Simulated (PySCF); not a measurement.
Level of theory: PySCF, delta-SCF UKS SCAN, pcX-2 on the ionised atom, pcseg-1 elsewhere, spin-free X2C. Geometries: PBE0-D3(BJ)/def2-SVP; isolated species, one conformer each. Values against the vacuum level. 2p3/2 and 2p1/2 are the ΔSCF energy of one spin-free 2p hole plus the eigenvalues of a spin–orbit and ligand-field matrix of the shell.

(1) Order these sites by rising C 1s binding energy.
A. C3 in `[CH3:1]/[CH:2]=[CH:3]/[P@@H:4]([CH3:5])=[Se:6]`
B. C1 in `[CH2:1]=[C:2]([CH3:3])[SiH2:4][P:5]([SiH3:6])[SiH3:7]`
C. C5 in `[BH3-:1][P@H+:2]([CH2:3][CH3:4])[CH:5]1[CH2:6][CH2:7]1`
D. C5 in `[PH2:1][SiH:2]1[CH2:3][SiH2:4][CH2:5][SiH2:6][CH2:7]1`

(2) Order these sites by rising P 1s binding energy.
A. Phosphorus in `[BH3-][P@H+](CC)C1CC1`
B. Phosphorus in `C1[SiH2]C[SiH](C[SiH2]1)P`
C. Phosphorus in `C(/C)=C\[P@@H](C)=[Se]`
D. Phosphorus in `C=C(C)[SiH2]P([SiH3])[SiH3]`

(3) Rank by computed P 2p3/2 binding energy, lowest first.
A. Phosphorus in `C/C=C/[P@@H](C)=[Se]`
B. Phosphorus in `P[SiH]1C[SiH2]C[SiH2]C1`
C. Phosphorus in `C=C(C)[SiH2]P([SiH3])[SiH3]`
D. Phosphorus in `C1C([P@@H+](CC)[BH3-])C1`

Answers

(1) D (289.66 eV), B (290.00 eV), A (290.33 eV), C (290.92 eV).

From the lowest up, the atoms are bonded to: 2 H and 2 Si (289.66); C (double bond) and 2 H (290.00); C (double bond), H and P (290.33); 2 C, H and P (290.92).

(2) D (2148.78 eV), B (2149.45 eV), A (2150.73 eV), C (2151.53 eV).

The highest is bonded to Se (double bond), 2 C and H, the lowest to 3 Si; the range is 2.75 eV.

(3) C (135.32 eV), B (135.91 eV), D (137.08 eV), A (137.71 eV).

The highest is bonded to Se (double bond), 2 C and H, the lowest to 3 Si; the range is 2.39 eV.

Time and hardware: 4 timed runs behind this (inputs of 15 to 21 atoms) took 43 s to 4.2 min of wall time each, on one thread of various AMD EPYC and Arm Neoverse processors. The hosts were shared with other jobs, which can slow a run.
